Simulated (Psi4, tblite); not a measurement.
Approach curve of the dimer ClF ··· C6H6 (SMILES FCl and c1ccccc1), singlet. Monomers: optimised at B3LYP-D3(BJ) (def2-TZVP), held rigid. Orientation: lowest of the rigid-body minima from ten starts at GFN2-xTB. The monomers approach along the line of their centres of mass (distance R); nothing else relaxes.

- GFN2-xTB (tblite)
- SAPT0/jun-cc-pVDZ, frozen core (Psi4)

Interaction energies in kcal/mol:

```
R / Å  GFN2-xTB
-----  --------
2.72       1.21
2.90      -1.22
3.09      -2.14
3.28      -2.32
3.47      -2.23
3.66      -2.03
4.00      -1.61
4.26      -1.30
4.74      -0.82
5.48      -0.39
6.50      -0.14
7.76      -0.04
```

Problem. Predict the corresponding SAPT0/jun-cc-pVDZ column.

Solution. 2.72: 9.14; 2.90: 3.72; 3.09: 0.75; 3.28: -0.61; 3.47: -1.13; 3.66: -1.23; 4.00: -1.04; 4.26: -0.84; 4.74: -0.54; 5.48: -0.28; 6.50: -0.13; 7.76: -0.06 (kcal/mol).
